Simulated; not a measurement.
The zinc ion Zn2+, configuration [Ar] 3d9 4p1 (not the ground configuration).

Method: Dirac Kohn-Sham, Wu-Cohen GGA, spin-unpolarised, spherical densities, point nucleus; open shells fill j = l - 1/2 first; computed with a radial shooting solver on a logarithmic mesh with Libxc functionals.

Energy parts (eV):
total: -48815.129
kinetic: 49724.316
electron-nucleus: -116964.760
Hartree: 20335.536
exchange-correlation: -1910.222

Orbitals (lengths in bohr, moments of r in powers of bohr; r(90%) holds 90 % of the orbital's charge):
| orbital | occ. | eigenvalue (eV) | r(90%) |
|---|---|---|---|
| 1s1/2 | 2 | -9551.568 | 0.0899 |
| 2s1/2 | 2 | -1188.610 | 0.350 |
| 2p1/2 | 2 | -1050.852 | 0.321 |
| 2p3/2 | 4 | -1026.980 | 0.326 |
| 3s1/2 | 2 | -159.4028 | 1.02 |
| 3p1/2 | 2 | -115.6596 | 1.08 |
| 3p3/2 | 4 | -112.5429 | 1.09 |
| 3d3/2 | 4 | -39.7074 | 1.41 |
| 3d5/2 | 5 | -39.3148 | 1.42 |
| 4p1/2 | 1 | -18.2873 | 3.76 |
| 4p3/2 | 0 | -18.0593 | 3.80 |

The highest occupied level is 4p1/2 at -18.287 eV. Summed over all electrons, <r^2> = 20.20 bohr^2, which gives a Langevin (diamagnetic) susceptibility term of -16 x 10^-6 cm^3/mol. The density falls to 0.001 e/bohr^3 at r = 3.64 bohr.

Run time: the calculation behind this needed 0.14 s on one thread (processor not recorded).
